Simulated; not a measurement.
Question: Valence configurations of Cm3+ (all share [Rn]). All-electron calculation, scalar-relativistic Kohn-Sham, PBE, spin-polarised, spherical densities, finite nucleus; open shells are filled with parallel spins first (spin-orbit coupling, left out, can overturn this in heavy ions); Fermi nuclear charge, rms radius 5.8153 fm. Program: a radial shooting solver on a logarithmic mesh with Libxc functionals. Order these by energy: 5f6 7s1; 5f4 7s2 7p1; 5f7; 5f5 7p2; 5f5 7s1 7p1; 5f4 6d2 7p1; 5f6.5 6d0.5; 5f6 7p1; 5f6 6d1; 5f6.5 7s0.5.

Answer: From the lowest, in eV above it: 5f7 0.000; 5f6.5 6d0.5 4.623; 5f6.5 7s0.5 4.835; 5f6 6d1 9.862; 5f6 7s1 10.670; 5f6 7p1 17.801; 5f5 7s1 7p1 33.233; 5f5 7p2 40.930; 5f4 6d2 7p1 47.465; 5f4 7s2 7p1 54.923. NIST lists [Rn] 5f7 as the ground configuration; this level of theory agrees among the configurations tried. The energies are those of spherical high-spin densities, not of single terms.

Timing: 10 timed runs behind this took 0.31 to 0.33 s of wall time each (median 0.32 s), on one thread (processor not recorded).
